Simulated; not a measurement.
`C[CH]([SiH3])[InH2]` + `C[N](C)[Zn][OH]` → `C[N](C)[Zn][O][SiH3]` + `C[CH2][InH2]`  (ligand exchange at the Si–C bond)

Computed with an electronic-structure code on PBE0-D4/def2-TZVP structures; ΔE is electronic, products minus reactants. CBS: MP2 limit from def2 TZ/QZ plus the TZ coupled-cluster correction, frozen cores. Functionals use def2-TZVPP. def2 core potentials past Kr. For In outer-core shells are correlated without core-valence functions, which leaves a few kJ/mol of doubt a bond. Scalar relativity is left out up to krypton. Each species was taken in one conformer, which may not be the lowest.

```csv
level,ΔE (kcal/mol),difference from CCSD(T)/CBS
r2SCAN-D4,-23.9,-0.3
PBE0-D4,-22.5,1.1
r2SCAN0-D4,-25.0,-1.4
PBE-QIDH,-24.6,-1.0
revPBE,-22.0,1.6
BLYP,-25.5,-1.9
r2SCANh,-24.6,-1.0
HF/def2-SVP,-33.7,-10.1
MP2/def2-TZVPP,-24.2,-0.6
MP2/def2-QZVPP,-23.7,-0.1
CCSD(T)/CBS,-23.6,0
```

Largest T1 diagnostic among the species: 0.016.

Leaving LDA and LC-ωPBE aside and taking each functional with its dispersion term where it has one, the values, not all of them listed here, spread over 7.4 kcal/mol, from BHLYP-D4 to revPBE-D4. LDA lies +1.3 kcal/mol from PBE without D4. At CCSD(T), def2-SVP lies −4.1 kcal/mol from the extrapolated value and def2-TZVPP −1.1 kcal/mol.

CCSD(T)/CBS has its own doubt, a few kJ/mol and more with outer-core shells, so smaller differences from it don't rank the levels.

Wall times of runs on species here (10 to 15 atoms): revPBE-D4/def2-TZVPP single point (4 runs), 1.6 to 2.9 s each on 2 to 4 threads, plus one NVIDIA H100 GPU for one of the runs; PBE0-D4/def2-TZVP vibrational analysis (4 runs), 91 s to 4.1 min each on 2 to 4 threads, plus one NVIDIA H100 GPU for one of the runs. They ran on AMD EPYC 7R13 or Arm Neoverse V1 (where recorded). Some hosts and some GPUs were shared with other jobs. The program was a development build.
